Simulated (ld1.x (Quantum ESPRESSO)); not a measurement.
# Cr ultrasoft: all-electron and pseudo phase curves

- Element: Cr (Z = 24)
- Generator: ld1.x (Quantum ESPRESSO) 7.5
- Type: ultrasoft
- Functional: PBE
- Relativity: scalar-relativistic
- Frozen core: [Ar]
- Valence charge: 6
- Reference configuration: 3d5 4s1 4p0
- Partial waves: 4s (bound): rcut 2.55, rcutus 2.80 bohr; 4s channel at 0.3 Ry: rcut 2.55, rcutus 2.80 bohr; 4p (bound, empty): rcut 2.30, rcutus 2.90 bohr; 4p channel at 0.75 Ry: rcut 2.30, rcutus 2.90 bohr; 3d (bound): rcut 1.90, rcutus 2.10 bohr; 3d channel at 0.95 Ry: rcut 1.90, rcutus 2.10 bohr
- Local potential: all-electron potential smoothed inside 2.60 bohr (lloc = -1)
- Core correction: a·sin(br)/r model core, default radius (core density twice the valence density)
- Augmentation charge: built from norm-conserving waves at rcut, not smoothed further

The phase is arctan(r·u′/u) with u = r·R(r), unwrapped; energies in Ry, scanned from -2 to 5 Ry. A pole is an energy at which the radial function vanishes at the test radius. The pseudo phase is shifted by a multiple of π to meet the all-electron one at the reference energy, and phase errors are pseudo minus all-electron; the curves can meet again beyond the range given. Levels narrower than the energy grid can be missing from the lists of poles.

```json
{"channel": "s", "radius (bohr)": "3.17", "reference energy (Ry)": "-0.29", "poles, all-electron": "0.81", "poles, pseudo": "0.81, 4.35", "unbroken range about the reference energy with phases within 0.05 rad": "below 3.0", "phase error 1 Ry above the reference energy (rad)": "+0.000"}
{"channel": "p", "radius (bohr)": "3.17", "reference energy (Ry)": "-0.07", "poles, all-electron": "1.55", "poles, pseudo": "1.56", "unbroken range about the reference energy with phases within 0.05 rad": "below 3.2", "phase error 1 Ry above the reference energy (rad)": "+0.000"}
{"channel": "d", "radius (bohr)": "3.17", "reference energy (Ry)": "-0.21", "poles, all-electron": "-0.11, 2.90", "poles, pseudo": "-0.10, 0.93", "unbroken range about the reference energy with phases within 0.05 rad": "below 0.2", "phase error 1 Ry above the reference energy (rad)": "+0.170"}
```

A Bessel basis up to 400 Ry misses an occupied level by 0.25 Ry, so cutoffs and ghosts were not judged.

Phases in the s channel:

```tsv
E (Ry)	all-electron	pseudo
-2.00	1.302	1.302
-1.76	1.274	1.274
-1.52	1.237	1.237
-1.28	1.183	1.183
-1.04	1.097	1.097
-0.80	0.937	0.937
-0.56	0.567	0.567
-0.32	-0.294	-0.294
-0.08	-1.020	-1.020
0.16	-1.310	-1.310
0.40	-1.448	-1.448
0.64	-1.529	-1.529
0.88	-1.586	-1.586
1.12	-1.632	-1.631
1.36	-1.673	-1.672
1.60	-1.715	-1.714
1.84	-1.761	-1.759
2.08	-1.818	-1.815
2.32	-1.898	-1.894
2.56	-2.023	-2.020
2.80	-2.260	-2.266
3.04	-2.778	-2.848
3.28	-3.586	-3.735
3.52	-4.088	-4.213
3.76	-4.316	-4.426
4.00	-4.435	-4.552
4.24	-4.508	-4.657
4.48	-4.558	-4.813
4.72	-4.595	-5.777
4.96	-4.623	-7.466
```

Timing: the run behind this took 1.1 s on one thread (processor not recorded).
